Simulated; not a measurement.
Highest harmonic wavenumber: PBE against PBE0 for 11 species with Si–H bonds (cm⁻¹; each level at its own relaxed geometries; where no basis is named, def2-TZVP; DFT functionals carry a dispersion term only where D3 is named).

```csv
species,quantity,PBE,PBE0,PBE − PBE0
"SiHCl3, singlet",highest mode,2237,2309,-72
"trisilane (SMILES [SiH3][SiH2][SiH3]), singlet",highest mode,2171,2230,-59
"FHOSi2, bonds 1 F–Si, 1 H–Si, 2 O–Si (C1), singlet",highest mode,1896,1973,-77
"Cl2H2OSi2, Cl[Si@@H]1O[Si@@H]1Cl (Cs), singlet",highest mode,2184,2262,-77
"[H5OSi2]+ (SMILES [SiH2+]O[SiH3]), singlet",highest mode,2281,2353,-72
"disiloxane (SMILES [SiH3]O[SiH3]), singlet",highest mode,2186,2248,-62
"[H9Si4]+ (SMILES [SiH3][Si+]([SiH3])[SiH3]), singlet",highest mode,2222,2285,-63
"isotetrasilane (SMILES [SiH3][SiH]([SiH3])[SiH3]), singlet",highest mode,2168,2228,-60
"H2O3Si2, bonds 2 H–Si, 6 O–Si, with a short Si···Si contact (D3h), singlet",highest mode,2279,2356,-77
"H6S2Si2 (SMILES [SiH3]SS[SiH3]), singlet",highest mode,2183,2248,-65
"trisilylamine (SMILES [SiH3]N([SiH3])[SiH3]), singlet",highest mode,2166,2229,-63
```

Over these rows PBE lies above PBE0 in 0 and below it in 11. Mean signed difference -68.0 cm⁻¹ (median -65.0), mean absolute 68.0 cm⁻¹. Range: -77 (FHOSi2, bonds 1 F–Si, 1 H–Si, 2 O–Si (C1), singlet) to -59 (trisilane (SMILES [SiH3][SiH2][SiH3]), singlet); nearest: trisilane (SMILES [SiH3][SiH2][SiH3]), singlet.

Modes are matched by rank, not by symmetry. PBE0 is itself an approximate functional, so these are differences between two approximations. How the rows were picked: each rests on the lowest structure that PBE0 found for a species, here main-group singlets alone with hydrogen on one element at most, and only if it has the bonds drawn (isomer and cluster sets apart). 12 such values of this class stand on points that pass the checks (modes over 15 cm⁻¹, clear bonding, no singlet with degenerate open orbitals and, where defined, T1 under 0.022 for singlets or 0.03 for open shells and <S²> within 0.1 of the pure value); species with a large T1 in CCSD(T) are not taken. For 12 of them PBE reaches like points (same bonds, angles within 12°, torsions within 30°, angle sums at three-coordinate atoms within 8°) that pass too. These 11, one a species, are a random draw from those not tabulated elsewhere. Differences are taken before rounding.
